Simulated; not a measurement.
Values are calculated unless marked as measured or tabulated.
Lv I, 116 electrons, occupied as [Rn] 5f14 6d9 7s2 7p4 7d1 (a chosen configuration; the ground configuration is not known). Code: a radial shooting solver on a logarithmic mesh with Libxc functionals. Model: scalar-relativistic Kohn-Sham, LDA (Slater exchange, Perdew-Zunger correlation), spin-polarised, spherical densities, point nucleus; open shells are filled with parallel spins first (spin-orbit coupling, left out, can overturn this in heavy ions).

Radial electron density D(r) = 4 pi r^2 rho(r):

| r (bohr) | D(r) (e/bohr) | spin D(r) |
|---|---|---|
| 0.000621 | 60.29 | -0.0000977 |
| 0.0007405 | 70.55 | -0.000111 |
| 0.000883 | 82.08 | -0.000124 |
| 0.001061 | 95.46 | -0.000135 |
| 0.001266 | 109.4 | -0.000141 |
| 0.001509 | 124.0 | -0.000138 |
| 0.001814 | 139.8 | -0.000118 |
| 0.002163 | 154.5 | -0.0000731 |
| 0.002579 | 167.9 | 0.0000136 |
| 0.003076 | 179.0 | 0.000165 |
| 0.003697 | 187.0 | 0.000430 |
| 0.004409 | 190.0 | 0.000835 |
| 0.005257 | 187.9 | 0.00146 |
| 0.006319 | 180.5 | 0.00243 |
| 0.007535 | 170.2 | 0.00378 |
| 0.008985 | 159.7 | 0.00563 |
| 0.0108 | 153.3 | 0.00818 |
| 0.01288 | 156.2 | 0.0112 |
| 0.01536 | 170.6 | 0.0145 |
| 0.01846 | 196.5 | 0.0181 |
| 0.02201 | 224.3 | 0.0211 |
| 0.02625 | 243.6 | 0.0239 |
| 0.03155 | 244.4 | 0.0282 |
| 0.03762 | 226.0 | 0.0364 |
| 0.04486 | 202.5 | 0.0519 |
| 0.05392 | 194.6 | 0.0745 |
| 0.0643 | 212.6 | 0.0913 |
| 0.07667 | 239.6 | 0.0844 |
| 0.09216 | 243.6 | 0.0429 |
| 0.1099 | 213.0 | 0.000715 |
| 0.131 | 177.4 | 0.0159 |
| 0.1563 | 172.7 | 0.105 |
| 0.1878 | 191.4 | 0.177 |
| 0.224 | 185.5 | 0.117 |
| 0.2671 | 140.9 | 0.00841 |
| 0.321 | 93.84 | 0.0724 |
| 0.3828 | 81.11 | 0.284 |
| 0.4565 | 84.40 | 0.328 |
| 0.5487 | 75.98 | 0.113 |
| 0.6543 | 56.78 | 0.0516 |
| 0.7802 | 40.07 | 0.385 |
| 0.9378 | 29.27 | 0.845 |
| 1.118 | 21.78 | 1.02 |
| 1.333 | 15.25 | 0.978 |
| 1.603 | 9.899 | 0.999 |
| 1.911 | 6.434 | 1.12 |
| 2.279 | 4.170 | 1.17 |
| 2.74 | 2.566 | 1.00 |
| 3.267 | 1.493 | 0.709 |
| 3.895 | 0.7867 | 0.435 |
| 4.682 | 0.3819 | 0.255 |
| 5.583 | 0.2113 | 0.174 |
| 6.658 | 0.1414 | 0.133 |
| 7.939 | 0.1020 | 0.101 |
| 9.543 | 0.06639 | 0.0663 |
| 11.38 | 0.03667 | 0.0367 |
| 13.57 | 0.01598 | 0.0160 |
| 16.31 | 0.004952 | 0.00495 |
| 19.45 | 0.001160 | 0.00116 |
| 23.19 | 0.0001898 | 0.000190 |

D(r) has 5 maxima, at r = 0.00448, 0.0289, 0.0858, 0.200, 0.460 bohr, and minima at 0.0112, 0.0518, 0.145, 0.380 bohr, inside which lie 1.76, 10.38, 30.13, 62.94 electrons.

Time and hardware: the calculation behind this took 0.58 s of wall time on one thread (processor not recorded).
